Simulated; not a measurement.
Kohn–Sham single points on C3H9Sb, SMILES `CC[CH2][SbH2]`.

```yaml
crystal:
  periodic: [false, false, false]
  atoms:
    - {symbol: C, position_ang: [-1.000831, 1.311604, -0.785598]}
    - {symbol: C, position_ang: [-0.389296, 0.328815, 0.202203]}
    - {symbol: C, position_ang: [0.679064, -0.543757, -0.431994]}
    - {symbol: Sb, position_ang: [1.618232, -1.983882, 0.887535]}
    - {symbol: H, position_ang: [-1.468210, 0.787109, -1.623605]}
    - {symbol: H, position_ang: [-1.766381, 1.930590, -0.310808]}
    - {symbol: H, position_ang: [-0.239691, 1.979985, -1.197597]}
    - {symbol: H, position_ang: [0.040649, 0.875632, 1.047730]}
    - {symbol: H, position_ang: [-1.175059, -0.305725, 0.624929]}
    - {symbol: H, position_ang: [1.491628, 0.064368, -0.841505]}
    - {symbol: H, position_ang: [0.270302, -1.121954, -1.266477]}
    - {symbol: H, position_ang: [0.131148, -2.506265, 1.555960]}
    - {symbol: H, position_ang: [1.828946, -0.851320, 2.154025]}
basis:
  gaussian: {orbitals: def2-TZVPP}
hamiltonian: {xc: {name: B3LYP}, dispersion: d4}
output: {forces: true, orbitals: {seedname: orbitals}}
```

```sh
$ dft run in.yaml --threads 4 --pin off --events-out ev --progress --plain --max-ram 10444MiB
```

Shortened log:

```
Functional definition: B3LYP
  name "B3LYP"
  cite "Stephens, Devlin, Chabalowski & Frisch, J. Phys. Chem. 98, 11623 (1994) doi:10.1021/j100096a001"
  cite "Becke, Phys. Rev. A 38, 3098 (1988) doi:10.1103/PhysRevA.38.3098"
  cite "Lee, Yang & Parr, Phys. Rev. B 37, 785 (1988) doi:10.1103/PhysRevB.37.785"
  cite "Vosko, Wilk & Nusair, Can. J. Phys. 58, 1200 (1980) doi:10.1139/p80-159"
  parameter a0 = 0.2
  parameter ax = 0.72
  parameter ac = 0.81
  exchange = (1 - a0 - ax)*slater_x + ax*b88_x + a0*exact_x
  correlation = (1 - ac)*vwn_rpa_c + ac*lyp_c
1507 factors; their error is unknown
mean field evaluation 1: about -9785.8299 eV, gradient 7.4e1 eV
mean field evaluation 2: about -9760.5953 eV, gradient 1.2e2 eV
mean field evaluation 4: about -9798.8321 eV, gradient 8.2e0 eV
mean field evaluation 8: about -9798.9668 eV, gradient 1.5e-1 eV
mean field evaluation 16: about -9799.0794 eV, gradient 1.3e-2 eV
mean field -9799.07942219 eV, -360.1095267109 hartree, gradient 1.2e-5 eV, S^2 0.000000; 0 other end points of the search recorded, 0 dependent functions left out
the calculation of the forces begins
reference -9799.07972808 eV, -360.1095379522 hartree; 25, 25 occupied and 244, 244 virtual orbitals, 1507 factors
Total energy: -9799.50821907 eV, -360.1252847057 hartree
Atom 0 at    -1.000831     1.311604    -0.785598 Å, force    -0.104873     0.155121    -0.131834 eV/Å
Atom 1 at    -0.389296     0.328815     0.202203 Å, force    -0.065363    -0.012306     0.223276 eV/Å
Atom 2 at     0.679064    -0.543757    -0.431994 Å, force     0.049563     0.047348    -0.273375 eV/Å
Atom 3 at     1.618232    -1.983882     0.887535 Å, force     0.187447    -0.218106     0.071083 eV/Å
Atom 4 at    -1.468210     0.787109    -1.623605 Å, force     0.016948     0.031827     0.032027 eV/Å
Atom 5 at    -1.766381     1.930590    -0.310808 Å, force     0.031051    -0.023044    -0.026999 eV/Å
Atom 6 at    -0.239691     1.979985    -1.197597 Å, force    -0.039724    -0.024200     0.012664 eV/Å
Atom 7 at     0.040649     0.875632     1.047730 Å, force    -0.031133    -0.026658    -0.045744 eV/Å
Atom 8 at    -1.175059    -0.305725     0.624929 Å, force     0.038992     0.042272    -0.020791 eV/Å
Atom 9 at     1.491628     0.064368    -0.841505 Å, force    -0.054669    -0.036537     0.019207 eV/Å
Atom 10 at     0.270302    -1.121954    -1.266477 Å, force     0.026346     0.041851     0.046649 eV/Å
Atom 11 at     0.131148    -2.506265     1.555960 Å, force    -0.068697    -0.028893     0.032440 eV/Å
Atom 12 at     1.828946    -0.851320     2.154025 Å, force     0.014111     0.051327     0.061397 eV/Å
Dipole moment:    -0.045748     0.098591    -0.142609 e Å
```

It took 6.5 s on 4 threads of an Intel Xeon Platinum 8259CL on a shared host, with 0.81 GiB of host memory at the peak.

The same input with `hamiltonian: {xc: r2scan, dispersion: d4}` (abridged; 5.5 s):

```
Functional definition: r2SCAN
mean field evaluation 16: about -9796.9556 eV, gradient 1.1e-3 eV
mean field -9796.95563030 eV, -360.0314787985 hartree, gradient 8.2e-5 eV, S^2 0.000000
Total energy: -9797.02261598 eV, -360.0339404767 hartree
Atom 0 force    -0.059699     0.096722    -0.098655 eV/Å
Atom 1 force    -0.044681    -0.007486     0.150343 eV/Å
Atom 2 force     0.025171     0.015909    -0.115446 eV/Å
Atom 3 force     0.117095    -0.134770     0.039976 eV/Å
Atom 4 force     0.008947     0.008177     0.010463 eV/Å
Atom 5 force     0.013059    -0.011174    -0.008352 eV/Å
Atom 6 force    -0.010440    -0.011661     0.004035 eV/Å
Atom 7 force    -0.003382    -0.000405    -0.002544 eV/Å
Atom 8 force     0.000606     0.004233    -0.000534 eV/Å
Atom 9 force    -0.006188    -0.003025     0.000670 eV/Å
Atom 10 force     0.002549     0.005140     0.002969 eV/Å
Atom 11 force    -0.020321     0.020555     0.009060 eV/Å
Atom 12 force    -0.022716     0.017783     0.008014 eV/Å
Dipole moment:    -0.068814     0.121359    -0.140111 e Å
```

With the line `hamiltonian: {xc: {name: wB97M-V}}` (abridged; 15 s):

```
Functional definition: wB97M-V
mean field evaluation 16: about -9793.2049 eV, gradient 1.3e-2 eV
mean field -9793.20486336 eV, -359.8936406558 hartree, gradient 6.3e-5 eV, S^2 0.000000
Total energy: -9793.20492020 eV, -359.8936427448 hartree
Atom 0 force    -0.090378     0.134814    -0.116755 eV/Å
Atom 1 force    -0.072807    -0.004122     0.221906 eV/Å
Atom 2 force     0.205348    -0.183882    -0.075277 eV/Å
Atom 3 force    -0.170690     0.137929     0.102564 eV/Å
Atom 4 force     0.036121     0.031754     0.058510 eV/Å
Atom 5 force     0.060973    -0.049369    -0.039563 eV/Å
Atom 6 force    -0.047967    -0.050911     0.029636 eV/Å
Atom 7 force    -0.027084    -0.038322    -0.060968 eV/Å
Atom 8 force     0.055227     0.042379    -0.031745 eV/Å
Atom 9 force    -0.076014    -0.028179     0.016818 eV/Å
Atom 10 force     0.018579     0.063373     0.049012 eV/Å
Atom 11 force     0.112449     0.029101    -0.056502 eV/Å
Atom 12 force    -0.003756    -0.084565    -0.097635 eV/Å
Dipole moment:    -0.048995     0.097560    -0.130573 e Å
```

The same input with `hamiltonian: {xc: pbe, dispersion: d4}` (abridged; 3.3 s):

```
Functional definition: PBE
mean field evaluation 16: about -9791.5444 eV, gradient 1.4e-2 eV
mean field -9791.54437666 eV, -359.8326188950 hartree, gradient 9.7e-6 eV, S^2 0.000000
Total energy: -9791.81115263 eV, -359.8424227310 hartree
Atom 0 force    -0.018917     0.020921    -0.003966 eV/Å
Atom 1 force     0.001993     0.000010    -0.004903 eV/Å
Atom 2 force    -0.060966     0.066722    -0.009911 eV/Å
Atom 3 force     0.360585    -0.334972    -0.097234 eV/Å
Atom 4 force    -0.095034    -0.093145    -0.171336 eV/Å
Atom 5 force    -0.152288     0.126068     0.084358 eV/Å
Atom 6 force     0.142837     0.136865    -0.088567 eV/Å
Atom 7 force     0.080782     0.102904     0.177105 eV/Å
Atom 8 force    -0.154444    -0.124912     0.095829 eV/Å
Atom 9 force     0.166342     0.106697    -0.078251 eV/Å
Atom 10 force    -0.068708    -0.121858    -0.160768 eV/Å
Atom 11 force    -0.201311    -0.040138     0.093625 eV/Å
Atom 12 force    -0.000871     0.154837     0.164019 eV/Å
Dipole moment:    -0.061331     0.113372    -0.139272 e Å
```

B3LYP takes the VWN-RPA correlation (the form of Gaussian; ORCA's B3LYP/G).
